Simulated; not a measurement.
Consider the formal exchange of groups at the Se–C bond: `[AlH2][BH]C[SeH]` + `F[SiH2]F` → `F[SiH](F)[SeH]` + `C[BH][AlH2]`.

Calculated with an electronic-structure code (gas phase, PBE0-D4/def2-TZVP geometries, no zero-point term in ΔE). CBS: MP2 limit from def2 TZ/QZ plus the TZ coupled-cluster correction, frozen cores. This one scheme is used for every species. DFT in def2-TZVPP. B3LYP here is the variant with VWN-RPA as its local correlation; programs differ in this. For Se outer-core shells are correlated without core-valence functions, which leaves a few kJ/mol of doubt a bond. Scalar relativity is left out up to krypton. One conformer a species, not always the lowest. Close contacts that the SMILES don't draw, and that count in the energies: Se···Al 2.75 Å in `[AlH2][BH]C[SeH]`.

CCSD(T)/CBS gives -19.6 kcal/mol.

Problem. Another level gave -22.5 kcal/mol. Which?
A. HF/def2-TZVPP
B. B3LYP/def2-TZVPP
C. PBE0/def2-TZVPP
D. CCSD/def2-TZVPP

Solution. B. B3LYP -22.5, PBE0 -20.9, CCSD/def2-TZVPP -19.4, HF/def2-TZVPP -23.9 kcal/mol.

Largest T1 diagnostic among the species: 0.012.

In def2-TZVPP, CCSD(T) changes the Hartree–Fock value by +5.4 kcal/mol (the triples alone add +1.0 kcal/mol) and MP2 changes it by +5.3 kcal/mol. The D4 term adds +1.4 kcal/mol with B3LYP and +0.7 kcal/mol with PBE0; it sums over pairs of atoms, weighted by their polarisabilities, and B3LYP, whose exchange is more repulsive, gets the larger term.

CCSD(T)/CBS has its own doubt, a few kJ/mol and more with outer-core shells, so smaller differences from it don't rank the levels.

Wall times of runs on species here (5 to 10 atoms): PBE0-D4/def2-TZVPP single point (4 runs), 0.6 to 3.7 s each; PBE0-D4/def2-TZVP relaxation (4 runs), 2.6 to 42 s each; PBE0-D4/def2-TZVP vibrational analysis (3 runs), 4.1 s to 1.8 min each; CCSD(T)/def2-TZVPP single point (4 runs), 1.7 s to 1.9 min each. They ran on 2 to 4 threads of AMD EPYC 9R45 or Arm Neoverse V2 (where recorded). Some hosts were shared, and the program was a development build.
